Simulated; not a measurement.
Task: Species: Db. Configuration: [Rn] 5f13 6d4 7s2 (not the ground configuration). Method: scalar-relativistic Kohn-Sham, PBE, spin-polarised, spherical densities, finite nucleus; open shells are filled with parallel spins first (spin-orbit coupling, left out, can overturn this in heavy ions); Fermi nuclear charge, rms radius 5.96 fm (estimated from 0.836 A^(1/3) + 0.57 fm); computed with a radial shooting solver on a logarithmic mesh with Libxc functionals. Some entries of the table are withheld. Estimate them.

orbital  occ.  eigenvalue (Ry)  r(max) (bohr)
1s down     1        -11879.94       0.006214
1s up       1        -11879.94       0.006214
2s up       1        -2345.020        0.03880
2s down     1        -2345.014        0.03880
2p up       3        -1838.148        0.03476
2p down     3        -1838.143        0.03476
3s up       1        -616.7601         0.1112
3s down     1        -616.7443         0.1112
3p up       3        -480.0271         0.1176
3p down     3        -480.0099         0.1176
3d up       5        -385.1694        0.09689
3d down     5        -385.1534        0.09689
4s up       1        -169.4752         0.2463
4s down     1        -169.4619         0.2463
4p up       3        -125.0802         0.2703
4p down     3        -125.0691         0.2703
4d up       5        -88.92575         0.2727
4d down     5        -88.91275         0.2727
4f up       7        -53.57983         0.2316
4f down     7        -53.56193         0.2316
5s up       1        -40.98420         0.4962
5s down     1        -40.93376         0.4961
5p up       3        -26.51477         0.5603
5p down     3        -26.45652         0.5602
5d up       5        -13.78900         0.6203
5d down     5        -13.72651         0.6202
6s up       1         -6.46752          1.017
6s down     1         -6.37184          1.015
6p up       3         -2.94935            (1)
6p down     3         -2.81159            (2)
5f up       7         -2.12166            (3)
5f down     6         -2.04254            (4)
7s up       1              (5)          2.548
7s down     1              (6)          2.616
6d up       4         -0.33135          1.761
6d down     0         -0.17378          1.757

Result: 
(1) 6p up r(max) (bohr): 1.239
(2) 6p down r(max) (bohr): 1.232
(3) 5f up r(max) (bohr): 0.7177
(4) 5f down r(max) (bohr): 0.7171
(5) 7s up eigenvalue (Ry): -0.53560
(6) 7s down eigenvalue (Ry): -0.40381

The calculation behind this took 0.28 s of wall time on one thread (processor not recorded).
